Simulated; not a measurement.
A nudged elastic band was laid between two geometries of Cl3FH2OTi (8 atoms, charge 0, multiplicity 1).

Level of theory: RKS B3LYP-D4/def2-SVP.

```json
{
 "movable images": "7",
 "climbing image": "yes",
 "spring": "5.0 eV/Å²",
 "optimiser": "quadratic models (default)",
 "start path": "through a guess of the saddle point",
 "force threshold": "0.05 eV/Å",
 "iteration limit": "60",
 "end points": "relaxed"
}
```

First end point:

```xyz
8
Properties=species:S:1:pos:R:3
Ti -0.024 0.052 -0.005
F 0.250 0.067 1.726
Cl 2.058 -0.072 -0.674
Cl -0.639 1.951 -0.900
Cl -0.796 -1.800 -0.977
O -2.161 0.012 0.882
H -2.626 -0.787 0.590
H -2.077 -0.053 1.846
```

Last end point:

```xyz
8
Properties=species:S:1:pos:R:3
Ti -0.448 -0.081 -0.271
F -0.304 0.985 1.931
Cl 1.592 -0.732 0.176
Cl -0.630 1.976 -0.991
Cl -1.001 -1.283 -2.013
O -1.735 -0.638 0.881
H -2.432 -1.284 0.703
H -1.057 0.428 2.072
```

(1) Which bonds break or form, and what moves?

(2) What energy profile does the band end with?

(3) What is the geometry of the highest image?

(4) What are the harmonic wavenumbers there?

The band took 20 iterations and roughly 29 core-minutes.

Answers

(1) Bonds broken: O6–H8. Bonds formed: F2–H8.

(2) It converged. The highest image is number 6 of 0 to 8, 0.90 eV above the first end and 0.24 eV above the last; the last end lies 0.66 eV above the first. A vibrational analysis at the climbing image gives one clearly imaginary mode, 797i cm⁻¹: a first-order saddle point. The orbitals stay closed-shell, which can raise the energy where a bond breaks towards radicals; this wasn't checked here.

```
image  path coordinate (Å)  energy (eV)  O6–H8 (Å)  F2–H8 (Å)
    0                 0.00         0.00       0.97       2.33
    1                 0.44         0.03       0.97       2.27
    2                 0.88         0.09       0.97       2.25
    3                 1.32         0.14       0.97       2.22
    4                 1.77         0.20       0.97       2.03
    5                 2.21         0.44       1.00       1.59
    6                 2.65         0.90       1.22       1.14
    7                 3.02         0.72       1.50       0.98
    8                 3.40         0.66       1.74       0.95
```

(3) 
```xyz
8
Properties=species:S:1:pos:R:3
Ti -0.353 0.069 -0.168
F -0.320 0.796 1.781
Cl 1.714 -0.598 0.018
Cl -0.483 2.029 -1.098
Cl -1.078 -1.283 -1.749
O -1.845 -0.496 0.962
H -2.402 -1.283 0.927
H -1.247 0.137 1.814
```

(4) 797i, 53, 113, 140, 157, 163, 179, 263, 382, 410, 476, 499, 643, 721, 895, 1117, 2015, 3879 cm⁻¹.

Run time: 7.6 min on 4 threads of Arm Neoverse V1, with other jobs on the host, peak memory 0.37 GiB.
